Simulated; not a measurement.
The numbers below are computed, except where a source is named.
Os+, configuration [Xe] 4f14 5d6 6p1 (not the ground configuration). Level of theory: scalar-relativistic Kohn-Sham, exchange-only PBE, spin-polarised, spherical densities, point nucleus; open shells are filled with parallel spins first (spin-orbit coupling, left out, can overturn this in heavy ions) (a radial shooting solver on a logarithmic mesh with Libxc functionals).

Unscreened Slater integrals over Kohn-Sham orbitals (hartree). They are taken over the spin-up orbitals. Empty in this configuration: 6s.

F0(6p,6p): 0.24859
F2(6p,6p): 0.13389
F0(6p,5d): 0.30517
F2(6p,5d): 0.10084
G1(6p,5d): 0.053709
G3(6p,5d): 0.041190
F0(6p,4f): 0.33053
F2(6p,4f): 0.030428
G2(6p,4f): 0.0072744
G4(6p,4f): 0.0066372
F0(6p,5p): 0.31770
F2(6p,5p): 0.067061
G0(6p,5p): 0.011859
G2(6p,5p): 0.015852
F0(6p,6s): 0.27907
G1(6p,6s): 0.16673
F0(5d,5d): 0.52167
F2(5d,5d): 0.26703
F4(5d,5d): 0.17505
F0(5d,4f): 0.68247
F2(5d,4f): 0.15139
F4(5d,4f): 0.069718
G1(5d,4f): 0.053052
G3(5d,4f): 0.047726
G5(5d,4f): 0.037583
F0(5d,5p): 0.60915
F2(5d,5p): 0.29182
G1(5d,5p): 0.34406
G3(5d,5p): 0.21172
F0(5d,6s): 0.38415
G2(5d,6s): 0.10448
F0(4f,4f): 1.6466
F2(4f,4f): 0.80467
F4(4f,4f): 0.50953
F6(4f,4f): 0.36794
F0(4f,5p): 0.94272
F2(4f,5p): 0.29570
G2(4f,5p): 0.12231
G4(4f,5p): 0.10056
F0(4f,6s): 0.43381
G3(4f,6s): 0.012550
F0(5p,5p): 0.76693
F2(5p,5p): 0.41311
F0(5p,6s): 0.40980
G1(5p,6s): 0.031687
F0(6s,6s): 0.33005

Derived for the open shells (J is the average intra-shell exchange parameter used in DFT+U). 5d: Racah B = F2/49 - 5 F4/441 = 0.003465 hartree, C = 35 F4/441 = 0.01389 hartree, C/B = 4.01, F4/F2 = 0.656, J = (F2 + F4)/14 = 0.03158 hartree. 6p: J = F2/5 = 0.02678 hartree.

Time and hardware: the run behind this took 0.32 s of wall time on one thread of AMD EPYC 7R43. The host was shared with other jobs.
